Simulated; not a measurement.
The same molecule with X = B, Al, Ga, In. PBE0-D4/def2-TZVP geometries, multiplicity 1. Each molecule was computed in one conformer, which needn't be the lowest.

Elements past krypton have def2 core potentials. Scalar relativity is left out up to krypton.

```tsv
X	molecule	mean X–C bond length / Å	mean X–Cl bond length / Å	mean X–H bond length / Å	LUMO energy (B3LYP/def2-TZVPP) / eV	HOMO energy (PBE0/def2-TZVPP) / eV	HOMO energy (B3LYP/def2-TZVPP) / eV
Al	`C=[CH][AlH][Cl]`	1.929	2.104	1.576	-1.89	-8.29	-8.04
Ga	`C=[CH][GaH][Cl]`	1.937	2.154	1.558	-2.05	-8.18	-7.95
In	`C=[CH][InH][Cl]`	2.114	2.356	1.703	-2.15	-8.01	-7.77
```

(1) Give the row for X = B, `C=CBCl`. (An estimate is asked.)

Answers

(1) The program gave:
```csv
X,molecule,mean X–C bond length / Å,mean X–Cl bond length / Å,mean X–H bond length / Å,LUMO energy (B3LYP/def2-TZVPP) / eV,HOMO energy (PBE0/def2-TZVPP) / eV,HOMO energy (B3LYP/def2-TZVPP) / eV
B,`C=CBCl`,1.531,1.750,1.194,-2.25,-8.46,-8.22
```

From B to In the mean X–C bond length rises at each step, by 0.583 Å in all; the mean X–Cl bond length rises at each step, by 0.606 Å in all; the mean X–H bond length isn't monotonic: highest at In, lowest at B; the LUMO energy (B3LYP/def2-TZVPP) isn't monotonic: highest at Al, lowest at B; the HOMO energy (PBE0/def2-TZVPP) rises at each step, by 0.45 eV in all; the HOMO energy (B3LYP/def2-TZVPP) rises at each step, by 0.45 eV in all. Bonds lengthen as the atom grows down the group.

B3LYP here is the variant with VWN-RPA as its local correlation; programs differ in this.

Positive LUMOs are unbound, so they and the gaps depend on the basis.

Wall times of runs on species here (8 atoms): PBE0-D4/def2-TZVPP single point (4 runs), 2.4 to 5 s each; PBE0-D4/def2-TZVP relaxation (4 runs), 14 to 79 s each; PBE0-D4/def2-TZVP vibrational analysis (3 runs), 76 s to 4.6 min each. They ran on 2 threads (processor not recorded). The program was a development build.
